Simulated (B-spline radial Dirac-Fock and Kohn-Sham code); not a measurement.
## Elastic and transport cross sections of mendelevium for positrons

Calculated with a radial atomic solver, using relativistic (Dirac) partial waves in the static field of the Dirac-Fock atom, without polarisation or absorption potentials. Below a few hundred eV the neglected polarisation potential matters, most of all at small angles. σ_tr1 and σ_tr2 weight the cross section with 1 − P₁ and 1 − P₂ of cos θ; "backward" is the share scattered beyond 90°.

```csv
energy (eV),σ (a₀²),σ_tr1 (a₀²),σ_tr2 (a₀²),σ/σ_tr1,backward (%)
116,25.5,4.75,7.93,5.36,5.6
160,22.5,3.87,6.49,5.82,5.1
282,18.0,2.66,4.53,6.77,4.3
653,?,?,?,?,?
1190,9.98,0.902,1.65,11.1,2.3
8080,4.14,0.136,0.281,30.5,0.60
8900,3.94,0.122,0.254,32.4,0.56
13200,3.21,0.0767,0.164,41.8,0.40
20900,2.50,0.0434,0.0959,57.6,0.26
48800,1.55,0.0139,0.0326,111,0.11
64000,1.32,0.00946,0.0226,140,0.077
87000,1.11,0.00606,0.0148,184,0.053
93800,1.07,0.00543,0.0133,197,0.048
109000,0.985,0.00435,0.0107,227,0.039
122000,0.928,0.00368,0.00915,252,0.034
137000,0.873,0.00309,0.00775,282,0.029
```

Question: Fill in the row for 653 eV.

Answer: σ = 12.8 a₀², σ_tr1 = 1.46 a₀², σ_tr2 = 2.57 a₀², σ/σ_tr1 = 8.81, backward 3.0 %. The ratio σ/σ_tr1 is roughly the number of elastic collisions that randomise the direction.
